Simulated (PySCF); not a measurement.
Vertical excitation energies

C6H9NO2.
Cartesian coordinates in Å at the GFN2-xTB level; atoms count from 1:
```
atom  x, y, z in Å
N1    -3.272   -0.212    0.006
C2    -2.130   -0.347   -0.485
C3    -0.824    0.141    0.079
C4    -0.068   -1.032    0.761
O5     1.150   -0.611    1.307
C6     2.032   -0.116    0.332
C7     1.439    1.109   -0.390
C8     0.116    0.686   -0.984
O9    -0.126    0.696   -2.162
H10   -3.313    0.304    0.886
H11   -2.058   -0.886   -1.425
H12   -0.994    0.912    0.839
H13   -0.657   -1.426    1.592
H14    0.089   -1.832    0.021
H15    2.948    0.155    0.860
H16    2.262   -0.896   -0.409
H17    2.114    1.450   -1.174
H18    1.283    1.909    0.335
```

Method used: TDDFT PBE0/def2-SVPD, vertical, gas phase, core orbitals frozen in the response (PySCF 2.14.0, density-fitted response routines).

**Question.** Predict the UV-vis stick spectrum at this level.

**Answer.** 

```json
{"state": "S1", "E (eV)": "4.28", "ν̃ (cm⁻¹)": "34500", "f": "0.0002", "main configurations (H = HOMO, L = LUMO)": "H→L (68%), H-1→L (26%)"}
{"state": "S2", "E (eV)": "5.00", "ν̃ (cm⁻¹)": "40340", "f": "0.0017", "main configurations (H = HOMO, L = LUMO)": "H→L+1 (74%), H-1→L+1 (9%)"}
{"state": "S3", "E (eV)": "5.55", "ν̃ (cm⁻¹)": "44790", "f": "0.0069", "main configurations (H = HOMO, L = LUMO)": "H-1→L (63%), H→L (24%), H→L+1 (10%)"}
{"state": "S4", "E (eV)": "6.05", "ν̃ (cm⁻¹)": "48790", "f": "0.019", "main configurations (H = HOMO, L = LUMO)": "H-2→L (96%)"}
{"state": "S5", "E (eV)": "6.14", "ν̃ (cm⁻¹)": "49520", "f": "0.0099", "main configurations (H = HOMO, L = LUMO)": "H-1→L+1 (79%), H→L+1 (13%)"}
{"state": "S6", "E (eV)": "6.83", "ν̃ (cm⁻¹)": "55080", "f": "0.034", "main configurations (H = HOMO, L = LUMO)": "H-2→L+1 (82%)"}
```

Triplets, Tamm–Dancoff:

```json
{"state": "T1", "E (eV)": "3.72", "λ (nm)": "333.7", "main configurations (H = HOMO, L = LUMO)": "H→L (61%), H-1→L (30%)"}
{"state": "T2", "E (eV)": "4.20", "λ (nm)": "295.5", "main configurations (H = HOMO, L = LUMO)": "H→L+1 (67%), H-1→L+1 (16%)"}
```

The lowest singlet comes at 290 nm (413 kJ/mol) in the ultraviolet; it is dark (f under 0.0005); its leading configuration is HOMO→LUMO (68%). The most intense listed level is S6 at 6.83 eV (182 nm, f = 0.034), 2.55 eV above S1. It is the last of those listed, so stronger ones may follow. Löwdin shares by element: HOMO nitrogen 33%, oxygen 24% or more, carbon 17% or more (atoms not listed hold the other 26%); LUMO carbon 45% or more, oxygen 30% or more (atoms not listed hold the other 25%). Orbital energies (eV): HOMO-3 -9.39, HOMO-2 -8.31, HOMO-1 -7.89, HOMO -7.28, LUMO -1.05, LUMO+1 -0.40, LUMO+2 0.70. Weighted by f, the mean energy of these states is 6.36 eV. The oscillator strengths of these states sum to 0.072; summed over the whole spectrum of an exact calculation they would give the number of electrons, 68 (Thomas–Reiche–Kuhn). Singlets were solved by full linear response, triplets in the Tamm–Dancoff approximation.

One conformer stands for the species.

Cost: the TDDFT PBE0/def2-SVPD run behind this (18 atoms in its input) took 95 s of wall time on one thread of Arm Neoverse N1, with a peak memory of 1 GiB. The host was shared, so the time is rough.
